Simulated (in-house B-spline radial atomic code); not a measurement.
Settings and results of a run for Cm79+. Computed with a radial B-spline atomic code at the basis-set limit: Dirac-Hartree-Fock, average of configuration, Fermi nucleus of rms radius 5.81532 fm.

Command:
```bash
python run_scf.py task.json out
```
Settings (nuclear radius in fm, mass in u):
```
Z                96
configuration    [Ne] 3s2 3p5
hamiltonian      dirac
method           hf
spin_polarised   False
nucleus          fermi
rms_radius       5.81532
atomic_mass      247.07035
speed_of_light   137.035999084
```

Output (hartree, bohr):
```
 radial grid: 52 intervals, B-splines of order 8, outer radius 0.8657 bohr

 iter        energy (Eh)    residual
    1      -23176.278023    2.08e+01
    2      -23236.349823    6.87e-01
    3      -23236.417068    3.31e-01
    4      -23236.432621    1.59e-01
    5      -23236.437293    6.18e-03
    6      -23236.437300    9.27e-06
    7      -23236.437300    7.50e-08

 total energy                    -23236.43730
 kinetic                           30725.4533
 electron-nucleus                 -55698.5187
 electron-electron                  1736.6281

 first-order corrections (not in the total)
   Gaunt                            39.9730
   retardation                      -3.6758
   frequency dependence             -1.1441
   self-energy                      40.3385
   Uehling                         -10.8262
   Wichmann-Kroll                    0.6037
   recoil                            0.0347

 orbital      occ     eigenvalue          <r>       <r^2>       <1/r>       <r^4>       r_max    small
 1s1/2      2.000     -5016.7713     0.012803 0.000231642     132.393 1.55707e-07    0.007511  1.41e-01
 2s1/2      2.000     -1167.6338    0.0524047   0.0033219     34.1287 1.97206e-05     0.04525  3.40e-02
 2p1/2      2.000     -1138.0263    0.0422151  0.00226832     33.9914 1.11311e-05     0.03193  3.40e-02
 2p3/2      4.000      -960.5306    0.0526607  0.00337206     24.1782 2.21361e-05     0.04121  2.85e-02
 3s1/2      2.000      -461.2557     0.130239    0.019521     13.1463 0.000567808       0.124  1.31e-02
 3p1/2      1.667      -449.7504     0.121244   0.0172273     13.0551 0.000463631       0.114  1.30e-02
 3p3/2      3.333      -402.2186     0.137116    0.021819     10.3825 0.000725074      0.1304  1.15e-02
```


For the Dirac Hamiltonian the kinetic term is c α·p + (β - 1)c².

Time and hardware: a run of the calculation behind this took 0.4 s (wall time) on one thread (processor not recorded).
